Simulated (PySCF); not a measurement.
A species of formula C2H10OSi2 has this rotational fingerprint, computed with PBE0-D3(BJ)/def2-SVP geometry optimisation, gas phase (PySCF):

```
Rotational constants : A = 8246, B = 1111, C = 1040 MHz
Dipole components    : |μa| = 1.48 D, |μb| = 0.01 D, |μc| = 0.50 D
Inertial defect      : -30.09 u·Å²
κ                    : -0.98
```

Task: Which structure is it? (One computed conformer of each.)
A. `[CH3:1][CH2:2][SiH2:3][O:4][SiH3:5]` with C1–C2–Si3–O4 59°, C2–Si3–O4–Si5 48°
B. `[OH:1][CH2:2][CH:3]([SiH3:4])[SiH3:5]` with H–O1–C2–C3 63°, O1–C2–C3–Si4 43°
C. `[OH:1][SiH2:2][CH2:3][CH2:4][SiH3:5]` with H–O1–Si2–C3 175°, O1–Si2–C3–C4 -58°, Si2–C3–C4–Si5 177°
D. `[CH3:1][SiH2:2][O:3][SiH2:4][CH3:5]` with C1–Si2–O3–Si4 -27°, Si2–O3–Si4–C5 52°
E. `[CH3:1][CH2:2][O:3][SiH2:4][SiH3:5]` with C1–C2–O3–Si4 179°, C2–O3–Si4–Si5 -179°

Result: C. It is O[SiH2]CC[SiH3], a near-prolate asymmetric top, point group C1. The candidates at the same level (rigid rotor, commonest isotopes):

```tsv
SMILES	A (MHz)	B (MHz)	C (MHz)	μa (D)	μb (D)	μc (D)	Δ (u·Å²)	point group	rotor
CC[SiH2]O[SiH3]	4628	1687	1368	0.72	0.64	0.61	-39.44	C1	asymmetric top
O[SiH2]CC[SiH3]	8246	1111	1040	1.48	0.01	0.50	-30.09	C1	near-prolate asymmetric top
OCC([SiH3])[SiH3]	3531	2145	1435	0.26	0.83	1.62	-26.63	C1	asymmetric top
CCO[SiH2][SiH3]	7756	1183	1066	0.91	0.64	0.01	-18.23	–	near-prolate asymmetric top
C[SiH2]O[SiH2]C	4991	1733	1374	0.03	1.68	0.12	-24.94	C1	asymmetric top
```

`C[SiH2]O[SiH2]C` has B 56 % too high; `CCO[SiH2][SiH3]` has B 6 % too high; `OCC([SiH3])[SiH3]` has B 93 % too high; `CC[SiH2]O[SiH3]` has B 52 % too high. No structure here is proved a minimum.

Time and hardware: 5 timed runs behind this (PBE0-D3(BJ)/def2-SVP geometry optimisation; inputs of 15 atoms) needed 37 to 89 s of wall time each (median 57 s), on one thread of various Arm Neoverse and Intel Xeon processors. The hosts were shared with other jobs.
